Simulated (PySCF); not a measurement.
A species of formula C7H14O has this rotational fingerprint, computed with PBE0/pcSseg-1 in PySCF (dipole) on a GFN2-xTB geometry, gas phase:

| Property | Result |
| --- | --- |
| Rotational constants | A = 3054, B = 1390, C = 1227 MHz |
| Dipole components | \|μa\| = 1.57 D, \|μb\| = 0.15 D, \|μc\| = 0.93 D |
| Inertial defect | -117.24 u·Å² |
| κ | -0.82 |

Question: Which structure is it? (One computed conformer of each.)
A. `[CH3:1]/[CH:2]=[CH:3]/[CH2:4][O:5][CH:6]([CH3:7])[CH3:8]` with C2–C3–C4–O5 -129°, C3–C4–O5–C6 -168°, C4–O5–C6–C7 -75°
B. `[CH3:1][O:2][C@@H:3]1[CH2:4][C@@H:5]([CH3:6])[C@@H:7]1[CH3:8]` with C1–O2–C3–C4 -77°, O2–C3–C4–C5 -127°, C3–C4–C5–C6 -108°, C4–C5–C7–C8 107°, O2–C3–C7–C5 129°
C. `[CH2:1]=[C:2]([CH2:3][OH:4])[C:5]([CH3:6])([CH3:7])[CH3:8]` with C1–C2–C3–O4 18°, C2–C3–O4–H 55°
D. `[CH3:1][C@H:2]([CH2:3][OH:4])[CH:5]1[CH2:6][CH2:7][CH2:8]1` with C1–C2–C3–O4 -63°, C2–C3–O4–H 60°, C1–C2–C5–C6 -168°, C2–C5–C6–C7 133°, C5–C6–C7–C8 -12°, C6–C7–C8–C5 12°, C2–C5–C8–C7 -133°

Answer: C. It is C=C(CO)C(C)(C)C, an asymmetric top, point group C1. The candidates at the same level (rigid rotor, commonest isotopes):

```tsv
SMILES	A (MHz)	B (MHz)	C (MHz)	μa (D)	μb (D)	μc (D)	Δ (u·Å²)	point group	rotor
C[C@H](CO)C1CCC1	3420	1340	1099	0.04	1.50	0.56	-65.09	C1	asymmetric top
C=C(CO)C(C)(C)C	3054	1390	1227	1.57	0.15	0.93	-117.24	C1	asymmetric top
CO[C@@H]1C[C@@H](C)[C@@H]1C	3335	1438	1127	0.08	1.10	0.20	-54.47	C1	asymmetric top
C/C=C/COC(C)C	5698	730.3	684.3	0.00	0.87	0.69	-42.17	C1	near-prolate asymmetric top
```

`C/C=C/COC(C)C` has A 87 % too high; `CO[C@@H]1C[C@@H](C)[C@@H]1C` has A 9 % too high; `C[C@H](CO)C1CCC1` has A 12 % too high. No structure here is proved a minimum.

Run times: 4 timed runs behind this (PBE0/pcSseg-1 NMR shielding; inputs of 22 atoms) needed 36 to 76 s of wall time each, on one thread of various Arm Neoverse and Intel Xeon processors (where recorded). Some hosts were shared with other jobs, which can slow a run.
